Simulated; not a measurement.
All-electron atom: Mg in [Ne] 3s2.

All-electron calculation, non-relativistic Kohn-Sham, PBE, spin-polarised, spherical densities, point nucleus. Program: a radial shooting solver on a logarithmic mesh with Libxc functionals.

Energy parts (hartree):
part                      energy
total                 -199.95512
kinetic                199.59392
electron-nucleus      -479.03799
Hartree                 95.79423
exchange-correlation   -16.30528

Orbitals (lengths in bohr, moments of r in powers of bohr; r(max) is where P^2 peaks):
orbital,occ.,eigenvalue (hartree),<r>,<1/r>,r(max),<r^4>
1s,2,-46.20086,0.1309,11.59,0.08538,0.001384
2s,2,-2.92348,0.6989,2.093,0.5482,0.6644
2p,6,-1.71456,0.6897,1.954,0.4792,0.8954
3s,2,-0.17268,3.155,0.4209,2.559,243.1
3p,0,-0.04914,4.588,0.2882,3.471,1283

The highest occupied level is 3s at -4.699 eV. The electron density at the nucleus is 1097 e/bohr^3. Summed over all electrons, <r^2> = 28.27 bohr^2, which gives a Langevin (diamagnetic) susceptibility term of -22.4 x 10^-6 cm^3/mol. The density falls to 0.001 e/bohr^3 at r = 4.52 bohr.

Run time: the calculation behind this took 1.9 s of wall time on one thread (processor not recorded).
